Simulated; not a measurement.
Results of a calculation; reference values are marked as such.
Ionisation of the polonium ion Po3+, [Hg] 6p1, to [Hg] as the strength of local exchange is varied. Code: a radial shooting solver on a logarithmic mesh with Libxc functionals. Model: scalar-relativistic Kohn-Sham, Slater X-alpha exchange (alpha = 2/3 is LDA exchange), no correlation, spin-polarised, spherical densities, point nucleus; open shells are filled with parallel spins first (spin-orbit coupling, left out, can overturn this in heavy ions).

| alpha | E(Po3+) (hartree) | exchange (hartree) | IE (eV) | -e of the level emptied (eV) | <r> of it (bohr) |
|---|---|---|---|---|---|
| 0.591 | -22126.8464 | -337.5226 | 33.080 | 28.682 (6p) | 2.409 |
| 0.667 | -22170.5750 | -381.6838 | 34.034 | 29.646 (6p) | 2.376 |
| 0.697 | -22187.8602 | -399.1633 | 34.414 | 30.030 (6p) | 2.363 |
| 0.931 | -22323.1497 | -536.4243 | 37.449 | 33.111 (6p) | 2.270 |
| 1.047 | -22390.5218 | -605.0729 | 39.000 | 34.691 (6p) | 2.227 |

NIST Atomic Spectra Database: 36 +/- 1.7 eV (theoretical). The Delta-SCF value meets it near alpha = 0.82. Open shells are spherical and high-spin; term and fine-structure splittings are not resolved. Spin-orbit splitting is averaged out at the scalar-relativistic level.

Time and hardware: 10 timed runs behind this took 0.29 to 0.32 s of wall time each (median 0.3 s), on one thread (processor not recorded).
